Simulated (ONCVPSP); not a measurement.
PBEsol ONCV dataset for tantalum (Ta), scalar-relativistic all-electron reference.

ONCVPSP 4.0.1 input, shortened (lines: element, Z, core and valence counts, functional; n l f; lmax; l rc ep ncon nbas qcut; lloc lpopt rc5 dvloc0; l nproj debl; icmod fcfact rcfact), PBEsol, scalar-relativistic:

```
  Ta 73.00   12    2  -116133      upf
    1    0    2.00
    2    0    2.00
    2    1    6.00
    3    0    2.00
    3    1    6.00
    3    2   10.00
    4    0    2.00
    4    1    6.00
    4    2   10.00
    4    3   14.00
    5    0    2.00
    5    1    6.00
    5    2    3.00
    6    0    2.00
    2
    0    2.65    0.00    4    7    2.90
    1    2.80    0.11    4    7    3.50
    2    1.80    0.00    3    7    5.80
    4    5    1.55    0.00
    0    1    3.30
    1    2    1.50
    2    1    3.60
    3    5.00    1.60
```

All-electron outer shells of the reference configuration (PBEsol, scalar-relativistic, ld1.x):

```csv
shell,level (eV),outermost node (bohr),outermost maximum (bohr)
4f,-24.73,–,0.44
6s,-5.47,1.32,2.78
5d,-3.62,0.65,1.58
```

(1) Does this generation succeed?

Results:

(1) No. ONCVPSP 4.0.1 stopped with "ERROR pspot: first pseudo wave function has node, program will stop": the optimised pseudo-wave of the first projector has a node, so the radial equation cannot be inverted for a potential. It happened in the s channel.

Time and hardware: the ONCVPSP run behind this lasted 0.59 s of wall time on one thread (processor not recorded).
